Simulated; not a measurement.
All-electron atom: Sr XVIII in [Ar] 3d3. Calculated with a radial shooting solver on a logarithmic mesh with Libxc functionals: Dirac Kohn-Sham, BLYP, spin-unpolarised, spherical densities, point nucleus; open shells fill j = l - 1/2 first.

Normalised radial functions P(r) = r R(r) (large component), r in bohr:

r          2p1/2   3d3/2   3d5/2
0.002442  0.0161  0.0000  0.0000
0.003104  0.0233  0.0001  0.0000
0.003977  0.0346  0.0001  0.0001
0.005056  0.0510  0.0002  0.0002
0.006479  0.0766  0.0004  0.0003
0.008303  0.1153  0.0008  0.0007
0.01056   0.1710  0.0016  0.0014
0.01353   0.2557  0.0031  0.0028
0.0172    0.3738  0.0059  0.0054
0.02204   0.5454  0.0116  0.0107
0.02824   0.7795  0.0222  0.0209
0.0359    1.0722  0.0411  0.0392
0.046     1.4379  0.0760  0.0731
0.05848   1.8267  0.1341  0.1298
0.07494   2.2061  0.2326  0.2266
0.09603   2.4712  0.3860  0.3780
0.1221    2.5204  0.5981  0.5882
0.1564    2.2892  0.8799  0.8689
0.1989    1.8120  1.1828  1.1722
0.2548    1.1872  1.4570  1.4489
0.3266    0.6185  1.5929  1.5894
0.4151    0.2503  1.5100  1.5117
0.532     0.0689  1.1964  1.2020
0.6763    0.0128  0.7726  0.7791
0.8667    0.0013  0.3733  0.3781
1.111     0.0001  0.1270  0.1293
1.412     0.0000  0.0293  0.0300
1.809     0.0000  0.0035  0.0036
2.3       0.0000  0.0002  0.0002
2.947     0.0000  0.0000  0.0000

2p1/2: eigenvalue -2547.0 eV, 0 radial nodes, <r> = 0.147 bohr, 90 % of the charge inside 0.240 bohr. 3d3/2: eigenvalue -637.14 eV, 0 radial nodes, <r> = 0.413 bohr, 90 % of the charge inside 0.642 bohr. 3d5/2 (empty): eigenvalue -634.48 eV, 0 radial nodes, <r> = 0.415 bohr, 90 % of the charge inside 0.645 bohr.

Time and hardware: the calculation behind this took 0.1 s of wall time on one thread (processor not recorded).
